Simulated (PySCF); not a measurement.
## `C=CC[P@@](C)(=O)N(C)C`: 4 charge schemes on one density

C₆H₁₄NOP.
Cartesian coordinates in Å at the GFN2-xTB level; atoms count from 1:
```xyz
23
C6H14NOP angstrom
C      2.8537    0.5397    0.6449
C      1.8645   -0.3118    0.8570
C      1.2488   -1.1495   -0.2013
P     -0.2597   -0.4349   -1.0384
C      0.2691    1.1965   -1.6870
O     -0.7484   -1.3410   -2.0797
N     -1.4536   -0.0704    0.0822
C     -2.5495   -0.9968    0.2482
C     -1.2148    0.7864    1.2170
H      3.2910    0.6671   -0.3322
H      3.2671    1.1412    1.4363
H      1.4518   -0.4221    1.8513
H      1.9432   -1.3255   -1.0261
H      0.9239   -2.1193    0.1851
H      0.9613    1.0004   -2.5030
H     -0.6143    1.6904   -2.0864
H      0.7483    1.8276   -0.9466
H     -2.4257   -1.6269    1.1367
H     -3.4890   -0.4456    0.3427
H     -2.5969   -1.6288   -0.6358
H     -2.0643    1.4631    1.3510
H     -0.3178    1.3774    1.0526
H     -1.0932    0.2100    2.1417
```

Density: PBE0/pcSseg-1 (PySCF); schemes: Mulliken, IAO, Hirshfeld and ESP-fitted. Isolated species at its GFN2-xTB geometry (one conformer only).

Question: Do the Mulliken, IAO, Hirshfeld and ESP-fitted schemes agree on where the charge is highest?

Answer: All schemes agree: Mulliken P4 (+0.995); IAO P4 (+1.630); Hirshfeld P4 (+0.462); ESP-fitted P4 (+1.024).

Question: For which atoms does the sign change between the 4 schemes (beyond +0.03 e in one, beyond −0.03 e in another)?

Answer: C2. Atomic charges aren't observables, and each scheme defines them in its own way.

Question: What partial charge does each atom carry?

Answer: In e:

```json
{"atom": "C1", "environment": "terminal =CH2 carbon", "Mulliken": "-0.143", "IAO": "-0.331", "Hirshfeld": "-0.104", "ESP-fitted": "-0.580"}
{"atom": "C2", "environment": "alkene CH carbon", "Mulliken": "-0.266", "IAO": "-0.135", "Hirshfeld": "-0.038", "ESP-fitted": "+0.077"}
{"atom": "C3", "environment": "sp3 carbon bound to phosphorus", "Mulliken": "-0.378", "IAO": "-0.531", "Hirshfeld": "-0.117", "ESP-fitted": "-0.444"}
{"atom": "P4", "environment": "phosphoryl phosphorus", "Mulliken": "+0.995", "IAO": "+1.630", "Hirshfeld": "+0.462", "ESP-fitted": "+1.024"}
{"atom": "C5", "environment": "sp3 carbon bound to phosphorus", "Mulliken": "-0.496", "IAO": "-0.695", "Hirshfeld": "-0.168", "ESP-fitted": "-0.775"}
{"atom": "O6", "environment": "phosphoryl oxygen", "Mulliken": "-0.616", "IAO": "-0.933", "Hirshfeld": "-0.400", "ESP-fitted": "-0.676"}
{"atom": "N7", "environment": "nitrogen bonded to 2 C and P", "Mulliken": "-0.788", "IAO": "-0.502", "Hirshfeld": "-0.125", "ESP-fitted": "-0.183"}
{"atom": "C8", "environment": "N-methyl carbon", "Mulliken": "-0.074", "IAO": "-0.309", "Hirshfeld": "-0.072", "ESP-fitted": "-0.390"}
{"atom": "C9", "environment": "N-methyl carbon", "Mulliken": "-0.069", "IAO": "-0.301", "Hirshfeld": "-0.069", "ESP-fitted": "-0.274"}
{"atom": "H10", "environment": "vinylic hydrogen", "Mulliken": "+0.111", "IAO": "+0.143", "Hirshfeld": "+0.046", "ESP-fitted": "+0.227"}
{"atom": "H11", "environment": "vinylic hydrogen", "Mulliken": "+0.119", "IAO": "+0.153", "Hirshfeld": "+0.047", "ESP-fitted": "+0.203"}
{"atom": "H12", "environment": "vinylic hydrogen", "Mulliken": "+0.113", "IAO": "+0.144", "Hirshfeld": "+0.045", "ESP-fitted": "+0.096"}
{"atom": "H13", "environment": "methylene hydrogen", "Mulliken": "+0.159", "IAO": "+0.164", "Hirshfeld": "+0.053", "ESP-fitted": "+0.161"}
{"atom": "H14", "environment": "methylene hydrogen", "Mulliken": "+0.162", "IAO": "+0.166", "Hirshfeld": "+0.053", "ESP-fitted": "+0.144"}
{"atom": "H15", "environment": "methyl hydrogen", "Mulliken": "+0.153", "IAO": "+0.168", "Hirshfeld": "+0.053", "ESP-fitted": "+0.220"}
{"atom": "H16", "environment": "methyl hydrogen", "Mulliken": "+0.160", "IAO": "+0.173", "Hirshfeld": "+0.054", "ESP-fitted": "+0.198"}
{"atom": "H17", "environment": "methyl hydrogen", "Mulliken": "+0.149", "IAO": "+0.158", "Hirshfeld": "+0.041", "ESP-fitted": "+0.213"}
{"atom": "H18", "environment": "methyl hydrogen", "Mulliken": "+0.095", "IAO": "+0.117", "Hirshfeld": "+0.032", "ESP-fitted": "+0.129"}
{"atom": "H19", "environment": "methyl hydrogen", "Mulliken": "+0.113", "IAO": "+0.138", "Hirshfeld": "+0.042", "ESP-fitted": "+0.141"}
{"atom": "H20", "environment": "methyl hydrogen", "Mulliken": "+0.149", "IAO": "+0.175", "Hirshfeld": "+0.045", "ESP-fitted": "+0.161"}
{"atom": "H21", "environment": "methyl hydrogen", "Mulliken": "+0.121", "IAO": "+0.141", "Hirshfeld": "+0.043", "ESP-fitted": "+0.117"}
{"atom": "H22", "environment": "methyl hydrogen", "Mulliken": "+0.127", "IAO": "+0.146", "Hirshfeld": "+0.041", "ESP-fitted": "+0.102"}
{"atom": "H23", "environment": "methyl hydrogen", "Mulliken": "+0.103", "IAO": "+0.122", "Hirshfeld": "+0.035", "ESP-fitted": "+0.110"}
```

Mean size of the charges over all atoms: IAO 0.325 e, ESP-fitted 0.289 e, Mulliken 0.246 e, Hirshfeld 0.095 e. Each set sums to the total charge, 0, to within 0.001 e. The Hirshfeld scheme divides the density at each point in proportion to the densities of the neutral, spherically averaged free atoms.

Question: How closely do the schemes follow one another over all atoms?

Answer: Correlation coefficient and root-mean-square difference: IAO with Hirshfeld 0.98, 0.334 e; Mulliken with IAO 0.94, 0.188 e; IAO with ESP-fitted 0.94, 0.173 e; Hirshfeld with ESP-fitted 0.92, 0.252 e; Mulliken with Hirshfeld 0.92, 0.220 e; Mulliken with ESP-fitted 0.85, 0.202 e.

Question: How many electrons does the Mulliken scheme count on N7?

Answer: Z − q = 7 − (-0.788) = 7.788.

Question: Sum the charges by element, for elements with more than one atom.

Answer: 
```csv
element,atoms,Mulliken,IAO,Hirshfeld,ESP-fitted
C,6,-1.426,-2.302,-0.567,-2.386
H,14,+1.834,+2.107,+0.630,+2.221
```

Cost: the PBE0/pcSseg-1 NMR shielding run behind this (23 atoms in its input) took 51 s of wall time on one thread (processor not recorded).
